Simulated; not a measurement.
Species: Ba I. Configuration: [Xe] 6s1.5 7s0.5 (fractional occupations, a model configuration). Calculated with a radial shooting solver on a logarithmic mesh with Libxc functionals: Dirac Kohn-Sham, PBE, spin-unpolarised, spherical densities, finite nucleus; Fermi nuclear charge, rms radius 4.8378 fm.

Spin-orbit splittings of the eigenvalues, e(l+1/2) - e(l-1/2), with zeta = 2 splitting/(2l+1) and mean radii in bohr:

shell  occ.  splitting (eV)  zeta (eV)  <r> j=l-1/2  <r> j=l+1/2
2p        6           381.7      254.5      0.09193      0.09793
3p        6           73.79      49.19       0.2815       0.2934
3d       10           15.73      6.291       0.2644       0.2681
4p        6           15.38      10.25       0.6969       0.7241
4d       10           2.614      1.045       0.7947       0.8047
5p        6           2.076      1.384        1.860        1.944
6p        0          0.1621     0.1081        5.983        6.278

Timing: the calculation behind this took 0.15 s (wall time) on one thread (processor not recorded).
